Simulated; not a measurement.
One molecule, several partners

H₂S beside different partners, each pair relaxed from a docking trial to one local arrangement, named by its closest contact against the van der Waals radii; a more strongly bound one may exist. Pairs that react, share a proton or have a doubtful reference are left out. Counterpoise interaction energies from the frozen fragments; negative means bound. Gas-phase electronic energies, without zero-point energy, by CCSD(T) at an estimated basis limit (MP2 extrapolated from triple and quadruple zeta, plus CCSD(T) − MP2 in triple zeta); the program, def2-TZVPPD and QZVPPD, frozen cores, on PBE0-D4/def2-TZVP structures. Extrapolation: Hartree–Fock as exp(−7.88 √X), correlation as X^−2.97.

```json
{"partner": "AsH₃", "closest contact, atom of H₂S first (Å)": "S···As 3.78", "interaction energy (kcal/mol)": "-1.24"}
{"partner": "CH₂F₂ (SMILES FCF)", "closest contact, atom of H₂S first (Å)": "S···C 3.64", "interaction energy (kcal/mol)": "-2.31"}
{"partner": "H₂S", "closest contact, atom of H₂S first (Å)": "H···S 2.72", "interaction energy (kcal/mol)": "-1.50"}
{"partner": "C₂H₃N (SMILES CC#N)", "closest contact, atom of H₂S first (Å)": "H···N 2.29", "interaction energy (kcal/mol)": "?"}
{"partner": "C₂H₂ (SMILES C#C)", "closest contact, atom of H₂S first (Å)": "S···H 2.79", "interaction energy (kcal/mol)": "-1.54"}
{"partner": "Si₂H₆ (SMILES [SiH3][SiH3])", "closest contact, atom of H₂S first (Å)": "S···Si 3.65", "interaction energy (kcal/mol)": "-2.52"}
```

(1) What is the interaction energy with C₂H₃N (SMILES CC#N)? (To be estimated.)

(2) Which of these pairs would not bind at these structures without electron correlation? (Judge from chemistry; the calculation decides.)

T1 diagnostic: at most 0.013. The filled d shells of As are correlated in sets not built for that, so values that involve them are less sure.

For scale, one of the runs: CCSD(T)/def2-TZVPPD, 283 basis functions, launched by `dft run in.yaml --threads 4 --pin off --events-out ev --progress --plain --max-ram 9574MiB`. The run took 94 s on 4 CPU threads of an Arm Neoverse V2 (shared host), with 7.4 GiB of host memory at its peak.

Answers

(1) Computed: -2.75 kcal/mol. It counts from the two fragments frozen as in the pair.

(2) By the calculation: Si₂H₆ (SMILES [SiH3][SiH3]), H₂S, AsH₃: the Hartree–Fock interaction is repulsive at this distance, so correlation does the binding there; at its own, longer distance Hartree–Fock may still bind a polar pair.
